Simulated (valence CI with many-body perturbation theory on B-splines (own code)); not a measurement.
## Level structure of Po³⁺

Computed by valence CI with perturbative core correlation (CI+MBPT): three valence electrons over a frozen Dirac-Fock core [Xe] 4f14 5d10, radial functions for each j: 11 s, 11 p, 9 d, 7 f, 5 g, 2 h, 1 i, with the one-electron correlation potential Σ1 (screened to all orders), the two-electron term Σ2, the three-electron term Σ3, Breit, model QED; selected single and double excitations, second order for the rest, scaled by the run's own slope (own B-spline code, finite nucleus).

No measured spectrum was set against this ion. As an estimate, levels hold to about 250 cm⁻¹ or 0.2 % of their energy and the worst to 1 %, as in measured heavy ions of charge 2 to 7; those with d or f electrons hold less well. Core correlation moves these levels by up to 10000 cm⁻¹, and in measured spectra 5 to 20 % of such shifts remained as error; rates that hang on mixing are uncertain with them. The list stops below the first excitations out of the core.

Levels 1 to 17 of 17, with energies above the lowest level, 6s2.6p 2P°_1/2. "Leading %" is the weight of the configuration and term that name the level; weights of strongly mixed levels are sums over their largest components and can fall short. Lifetimes count E1, E2, E3, M1 and M2 decay at the calculated energies, and are blank where another channel may lead or the interval is too uncertain; long ones can be off by a factor of two.

| No. | Configuration | Term | J | E (cm⁻¹) | Leading % | g | Lifetime |
| --- | --- | --- | --- | --- | --- | --- | --- |
| 1 | 6s2.6p | 2P° | 1/2 | 0.0 | 98 | 0.666 |  |
| 2 | 6s2.6p | 2P° | 3/2 | 28362 | 98 | 1.334 | 4.66 ms |
| 3 | 6s.6p2 | 4P | 1/2 | 81877 | 82 | 2.503 | 5.04 ns |
| 4 | 6s.6p2 | 4P | 3/2 | 100090 | 95 | 1.698 | 57.1 ns |
| 5 | 6s.6p2 | 4P | 5/2 | 107961 | 60 | 1.441 | 17.5 ns |
| 6 | 6s.6p2 | 2D | 3/2 | 118427 | 66 | 0.877 | 1.37 ns |
| 7 | 6s.6p2 | 2P | 1/2 | 128442 | 72 | 1.096 | 123 ps |
| 8 | 6s2.6d | 2D | 5/2 | 130869 | 47 | 1.318 | 1.82 ns |
| 9 | 6s2.7s | 2S | 1/2 | 134083 | 96 | 2.002 | 241 ps |
| 10 | 6s2.6d | 2D | 3/2 | 137658 | 74 | 0.853 | 94.2 ps |
| 11 | 6s2.6d | 2D | 5/2 | 145767 | 47 | 1.242 | 142 ps |
| 12 | 6s.6p2 | 2S | 1/2 | 158938 | 69 | 1.739 | 169 ps |
| 13 | 6s.6p2 | 2P | 3/2 | 159764 | 77 | 1.240 | 98.9 ps |
| 14 | 6s2.7p | 2P° | 1/2 | 162366 | 97 | 0.666 | 2.07 ns |
| 15 | 6s2.7p | 2P° | 3/2 | 170168 | 97 | 1.334 | 1.25 ns |
| 16 | 5f.6s2 | 2F° | 7/2 | 171431 | 95 | 1.143 | 2.65 ns |
| 17 | 5f.6s2 | 2F° | 5/2 | 171503 | 95 | 0.857 | 2.38 ns |

Names give the largest LS component (configuration and term), which can be under half, so a name can repeat, a term be missing and a line seem to break the LS rules; names also repeat where a configuration has a term twice.

The ionisation energy to 6s2 1S_0 of the next ion comes out as 37.501 eV (NIST: 36 ± 1.7 eV (theoretical)). All 17 levels together are meant to be complete up to 199762 cm⁻¹.

Time and hardware: the calculation behind this took 1.9 min of wall time on one thread of Intel Xeon at 2.3 GHz. The host was shared with other jobs.
